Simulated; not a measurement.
A geometry optimisation was started from the structure below. SnFCl, start shape: linear.

```xyz
3

Sn     0.0000     0.0000     0.1589
F      0.0000     0.0000     2.2351
Cl     0.0000     0.0000    -2.3940
```
Charge 0, spin multiplicity 1.

Calculation: PBE/def2-TZVP with def2 ECPs, restricted as run.

After 5 energy evaluations the energy has fallen by 0.30 kcal/mol and the intended bonds are there, in a shape that is linear. The end point (C∞v): saddle of order 2, 144i, 144i cm⁻¹. The lowest imaginary mode moves mainly F2. The symmetry of the start probably held the run here.
Displaced along the imaginary mode, the structure relaxes by a further 27.8 kcal/mol and now the bonds are those of the previous point, in a shape that is bent, 98° (now against before: Cl–Sn 2.39 against 2.53 Å; F–Sn 1.96 against 2.04 Å; sorted bond angles differing by up to 82°). The end point (Cs): minimum.

Final geometry:
Distances (Å): Sn1–F2 1.964, Sn1–Cl3 2.386; angles (°): F2–Sn1–Cl3 97.9.

Bonds are judged by distance (1.2 times the sum of covalent radii, 1.32 for bridging hydrogen, 1.5 where pieces are held stiffly; atoms across a flat four-ring of two O, N, S or halogen bridges, and doubly bridged s-block atoms, are not joined).
